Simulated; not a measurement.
Dy II, configuration [Xe] 4f10 6s1 (the NIST ground configuration). Method: scalar-relativistic Kohn-Sham, PBE, spin-unpolarised, spherical densities, finite nucleus; Fermi nuclear charge, rms radius 5.2218 fm; computed with a radial shooting solver on a logarithmic mesh with Libxc functionals.

Normalised radial functions P(r) = r R(r), r in bohr:

```
   r/bohr * 4p, o 5s, + 5p (the largest magnitude, 1.52, reaches the edge; | marks zero, & curves that meet)
 0.002589                             & o
 0.003038                             & o
 0.003537                             & o
 0.004117                             +*o
 0.004793                             +*o
  0.00558                             +* o
 0.006496                             +* o
 0.007623                             |+*o
 0.008874                             |+*o
  0.01033                             |+*o
  0.01203                             |+ &
    0.014                             |+o *
   0.0163                             | &  *
  0.01913                             | &   *
  0.02227                             |o+    *
  0.02592                             o  +    *
  0.03018                            o|  +     *
  0.03513                           o |   +     *
  0.04123                          o  |   +      *
    0.048                         o   |   +      *
  0.05588                        o    |   +     *
  0.06505                         o   |  +    *
  0.07573                         o   | +  *
  0.08816                           o +*
   0.1035                         *  +o
   0.1204                    *     +  |  o
   0.1402                *       +    |    o
   0.1632             *          +    |     o
     0.19              *         +    |     o
   0.2212                  *      +   |   o
   0.2596                         *  +|o
   0.3022                         o   |  + *
   0.3518                     o       |     +        *
   0.4096                   o         |       +              *
   0.4768                    o        |       +                  *
   0.5596                        o    |    +                     *
   0.6514                             |+o                    *
   0.7584                         +   |       o         *
   0.8829                    +        |           * o
    1.028               +             |      *          o
    1.197             +               |   *             o
    1.404             +               | *              o
    1.635              +              |*           o
    1.903                 +           *        o
    2.215                    +        *     o
    2.579                       +     *  o
    3.002                         +   * o
    3.523                           + *o
    4.102                            +&
    4.775                             &
    5.559                             &
    6.472                             &
    7.534                             &
    8.841                             &
    10.29                             &
    11.98                             &
```

4p: eigenvalue -298.01 eV, 2 radial nodes at r = 0.0920, 0.278 bohr, <r> = 0.562 bohr, 90 % of the charge inside 0.817 bohr. 5s: eigenvalue -55.404 eV, 4 radial nodes at r = 0.0256, 0.101, 0.265, 0.628 bohr, <r> = 1.30 bohr, 90 % of the charge inside 1.88 bohr. 5p: eigenvalue -31.833 eV, 3 radial nodes at r = 0.0911, 0.267, 0.674 bohr, <r> = 1.54 bohr, 90 % of the charge inside 2.28 bohr.

Run time: the run behind this took 0.12 s (wall time) on one thread (processor not recorded).
